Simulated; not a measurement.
`NC(F)[SiH3]` and `F[CH]([SiH3])[SnH3]` differ in one atom or group.

PBE0-D4/def2-TZVP geometries, multiplicity 1. Each molecule was computed in one conformer, which needn't be the lowest.

Elements past krypton have def2 core potentials.

| property | `NC(F)[SiH3]` |
| --- | --- |
| LUMO energy (PBE0/def2-TZVPP) / eV | 0.54 |
| HOMO–LUMO gap (ωB97M-V/def2-TZVPP) / eV | 12.48 |
| HOMO energy (B3LYP/def2-TZVPP) / eV | -7.75 |
| size of the dipole moment (ωB97M-V/def2-TZVPP) / D | 1.24 |
| HOMO–LUMO gap (PBE/def2-TZVPP) / eV | 6.22 |
| LUMO energy (PBE/def2-TZVPP) / eV | -0.28 |

(1) What does the change do to each property? (Best estimate.)

Results:

(1) Computed: 
```
                                          property  `F[CH]([SiH3])[SnH3]`  shift
                LUMO energy (PBE0/def2-TZVPP) / eV                  -0.19  -0.73
           HOMO–LUMO gap (ωB97M-V/def2-TZVPP) / eV                  11.24  -1.24
               HOMO energy (B3LYP/def2-TZVPP) / eV                  -7.64   0.11
size of the dipole moment (ωB97M-V/def2-TZVPP) / D                   1.33   0.09
               HOMO–LUMO gap (PBE/def2-TZVPP) / eV                   5.61  -0.61
                 LUMO energy (PBE/def2-TZVPP) / eV                  -0.97  -0.69
```

With PBE0 the HOMO rises by 0.15 eV and the LUMO falls by 0.73 eV, so the gap narrows by about 0.88 eV. PBE moves the HOMO by -0.09 eV and ωB97M-V by 0.39 eV. The zero-point energy changes by -21.6 kJ/mol with +3 modes. Dipoles are sizes alone; their direction can turn.

B3LYP here is the variant with VWN-RPA as its local correlation; programs differ in this.

Positive LUMOs are unbound, so they and the gaps depend on the basis.

Wall-clock times of runs on species here (10 to 11 atoms): PBE0-D4/def2-TZVPP single point (2 runs), 2.6 to 4.2 s each; wB97M-V/def2-TZVPP single point (2 runs), 9.5 to 15 s each; B97M-V/def2-TZVPP single point (2 runs), 12 to 27 s each; PBE0-D4/def2-TZVP relaxation (2 runs), 31 to 33 s each; PBE0-D4/def2-TZVP vibrational analysis (2 runs), 2.5 to 6.5 min each. They ran on 2 to 4 threads of Arm Neoverse V1 or Arm Neoverse V2 (where recorded). Some hosts were shared, so the times are rough. The program was a development build.
